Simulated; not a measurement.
Ta6+, 67 electrons, occupied as [Kr] 4d9 4f14 5s2 5p6 (not the ground configuration). All-electron calculation, scalar-relativistic Kohn-Sham, r2SCAN, spin-polarised, spherical densities, finite nucleus; open shells are filled with parallel spins first (spin-orbit coupling, left out, can overturn this in heavy ions); meta-GGA in the generalised Kohn-Sham scheme; Fermi nuclear charge, rms radius 5.3507 fm. Program: a radial shooting solver on a logarithmic mesh with Libxc functionals.

Normalised radial functions P(r) = r R(r), r in bohr:

r,5s down,5p down
0.001037,0.0656,0.0018
0.001572,0.0892,0.0037
0.002365,0.1176,0.0072
0.003556,0.1494,0.0143
0.005348,0.1785,0.0277
0.008106,0.1915,0.0531
0.01219,0.1647,0.0959
0.01833,0.0714,0.1603
0.02779,-0.0985,0.2356
0.04179,-0.2680,0.2669
0.06284,-0.2596,0.1593
0.0945,0.0671,-0.1319
0.1433,0.4229,-0.3790
0.2154,0.1199,-0.1172
0.324,-0.5718,0.4779
0.4911,-0.2538,0.3505
0.7385,0.8541,-0.5952
1.111,1.0990,-1.0761
1.67,0.4770,-0.6401
2.532,0.0645,-0.1343
3.807,0.0019,-0.0077

5s down: eigenvalue -152.92 eV, 4 radial nodes at r = 0.0222, 0.0887, 0.230, 0.541 bohr, <r> = 1.06 bohr, 90 % of the charge inside 1.52 bohr. 5p down: eigenvalue -115.92 eV, 3 radial nodes at r = 0.0803, 0.233, 0.580 bohr, <r> = 1.20 bohr, 90 % of the charge inside 1.73 bohr.

Time and hardware: the calculation behind this needed 0.24 s of wall time on one thread (processor not recorded).
